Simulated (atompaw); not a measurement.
# sulfur PAW (atompaw): all-electron and pseudo phase curves

sulfur, PAW, made with atompaw 4.2.0.5 (PBE, scalar-relativistic). Core [Ne], reference 3s2 3p3 (charge +1). Waves: 3s (bound): rc 1.45 bohr; 3s channel at 2.45 Ry: rc 1.45 bohr; 3p (bound): rc 1.45 bohr; 3p channel at 0.55 Ry: rc 1.45 bohr. Local part: vpsmatchnc scheme with l = 2 at 0 Ry, radius 1.45 bohr. Core correction: smooth core density matched at 1.05 bohr. Augmentation charge: sinc compensation charge, radius 1.20 bohr; PAW radius 1.45 bohr; waves and projectors: custom polynom vanderbiltortho.

The phase is arctan(r·u′/u) with u = r·R(r), unwrapped; energies in Ry, scanned from -4 to 5 Ry. A pole is an energy at which the radial function vanishes at the test radius. The pseudo phase is shifted by a multiple of π to meet the all-electron one at the reference energy, and phase errors are pseudo minus all-electron; the curves can meet again beyond the range given. Levels narrower than the energy grid can be missing from the lists of poles. Where the grid stepped over a known ghost or core level, its pole and its step of π were put in at the level’s energy.

```tsv
channel	radius (bohr)	reference energy (Ry)	poles, all-electron	poles, pseudo	unbroken range about the reference energy with phases within 0.05 rad	phase error 1 Ry above the reference energy (rad)
s	1.46	-2.03	4.32	4.32	the whole range	-0.000
p	1.46	-1.23	none	-1.90	above -1.9	+0.000
```

Note: ghost states, extra bound levels that the all-electron valence spectrum of the same l lacks: s at -828.1 eV, p at -25.8 eV. A true bound ghost makes a file unfit for plane-wave use.

Phases in the s channel:

```json
{"E (Ry)": "-4.00", "all-electron": "0.862", "pseudo": "0.861"}
{"E (Ry)": "-3.76", "all-electron": "0.799", "pseudo": "0.798"}
{"E (Ry)": "-3.52", "all-electron": "0.723", "pseudo": "0.723"}
{"E (Ry)": "-3.28", "all-electron": "0.632", "pseudo": "0.632"}
{"E (Ry)": "-3.04", "all-electron": "0.522", "pseudo": "0.522"}
{"E (Ry)": "-2.80", "all-electron": "0.389", "pseudo": "0.389"}
{"E (Ry)": "-2.56", "all-electron": "0.233", "pseudo": "0.233"}
{"E (Ry)": "-2.32", "all-electron": "0.054", "pseudo": "0.054"}
{"E (Ry)": "-2.08", "all-electron": "-0.137", "pseudo": "-0.137"}
{"E (Ry)": "-1.84", "all-electron": "-0.330", "pseudo": "-0.330"}
{"E (Ry)": "-1.60", "all-electron": "-0.509", "pseudo": "-0.509"}
{"E (Ry)": "-1.36", "all-electron": "-0.668", "pseudo": "-0.668"}
{"E (Ry)": "-1.12", "all-electron": "-0.803", "pseudo": "-0.803"}
{"E (Ry)": "-0.88", "all-electron": "-0.915", "pseudo": "-0.916"}
{"E (Ry)": "-0.64", "all-electron": "-1.008", "pseudo": "-1.009"}
{"E (Ry)": "-0.40", "all-electron": "-1.086", "pseudo": "-1.086"}
{"E (Ry)": "-0.16", "all-electron": "-1.150", "pseudo": "-1.150"}
{"E (Ry)": "0.08", "all-electron": "-1.204", "pseudo": "-1.204"}
{"E (Ry)": "0.32", "all-electron": "-1.250", "pseudo": "-1.250"}
{"E (Ry)": "0.56", "all-electron": "-1.290", "pseudo": "-1.290"}
{"E (Ry)": "0.80", "all-electron": "-1.324", "pseudo": "-1.324"}
{"E (Ry)": "1.04", "all-electron": "-1.354", "pseudo": "-1.354"}
{"E (Ry)": "1.28", "all-electron": "-1.381", "pseudo": "-1.381"}
{"E (Ry)": "1.52", "all-electron": "-1.405", "pseudo": "-1.405"}
{"E (Ry)": "1.76", "all-electron": "-1.426", "pseudo": "-1.426"}
{"E (Ry)": "2.00", "all-electron": "-1.445", "pseudo": "-1.445"}
{"E (Ry)": "2.24", "all-electron": "-1.463", "pseudo": "-1.463"}
{"E (Ry)": "2.48", "all-electron": "-1.479", "pseudo": "-1.479"}
{"E (Ry)": "2.72", "all-electron": "-1.494", "pseudo": "-1.494"}
{"E (Ry)": "2.96", "all-electron": "-1.507", "pseudo": "-1.507"}
{"E (Ry)": "3.20", "all-electron": "-1.520", "pseudo": "-1.520"}
{"E (Ry)": "3.44", "all-electron": "-1.532", "pseudo": "-1.532"}
{"E (Ry)": "3.68", "all-electron": "-1.543", "pseudo": "-1.543"}
{"E (Ry)": "3.92", "all-electron": "-1.554", "pseudo": "-1.554"}
{"E (Ry)": "4.16", "all-electron": "-1.564", "pseudo": "-1.564"}
{"E (Ry)": "4.40", "all-electron": "-1.574", "pseudo": "-1.574"}
{"E (Ry)": "4.64", "all-electron": "-1.583", "pseudo": "-1.583"}
{"E (Ry)": "4.88", "all-electron": "-1.592", "pseudo": "-1.593"}
```

The atompaw run behind this took 0.5 s on one thread (processor not recorded).
